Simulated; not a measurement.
Consider the hydrogenolysis of the Si–Ge bond: `F[C@H]1O[Si@H]1[GeH3]` + H₂ → `FC1O[SiH2]1` + GeH₄.

Computed with an electronic-structure code on PBE0-D4/def2-TZVP structures; ΔE is electronic, products minus reactants. CCSD(T)/CBS adds triple-zeta CCSD(T) − MP2 to the extrapolated MP2 energy (def2 sets, frozen cores). This one scheme is used for every species. Functionals use def2-TZVPP. For Ge outer-core shells are correlated without core-valence functions, which leaves a few kJ/mol of doubt a bond. Scalar relativity is left out up to krypton.

Q: Is it downhill or uphill in electronic energy at CCSD(T)/CBS, and by how much? (Best estimate.)

A: The calculation gave: Nearly level: ΔE = +2.3 kJ/mol.

Q: What do these levels give: revPBE-D4, ωB97X-V, ωB97M-V, r2SCAN, HF/def2-TZVPP, HF/CBS(def2)? (Estimate.)

A: the program gave: revPBE-D4 14.6, ωB97X-V -3.2, ωB97M-V -2.8, r2SCAN 4.6, HF/def2-TZVPP -31.3, HF/CBS(def2) -32.5 kJ/mol.

Q: What do rigid-rotor, harmonic-oscillator terms from PBE0-D4/def2-TZVP frequencies (298.15 K, 1 bar) make of the CCSD(T)/CBS value? (An estimate is asked.)

A: The calculation gave: ΔZPE = +10.4 kJ/mol, ΔH = +6.9 kJ/mol, ΔS = 8 J/(mol·K), ΔG = +4.6 kJ/mol.

Largest T1 diagnostic among the species: 0.015.

From r2SCAN to r2SCAN0 (25 % exact exchange), in def2-TZVPP and without D4, ΔE moves by −4.7 kJ/mol. Leaving LDA and LC-ωPBE aside and taking each functional with its dispersion term where it has one, the values, not all of them listed here, spread over 21.5 kJ/mol, from CAM-B3LYP-D4 to revPBE-D4.

Wall-clock times of runs on species here (2 to 10 atoms): revPBE-D4/def2-TZVPP single point (4 runs), 0.1 to 2.4 s each; B3LYP-D4/def2-TZVPP single point (4 runs), 0.1 to 6 s each; B97M-V/def2-TZVPP single point (4 runs), 0.15 to 11 s each; PBE0-D4/def2-TZVP vibrational analysis (4 runs), 0.15 s to 3 min each. They ran on 2 to 4 threads of Arm Neoverse V1 (where recorded). Some hosts were shared, and the program was a development build.
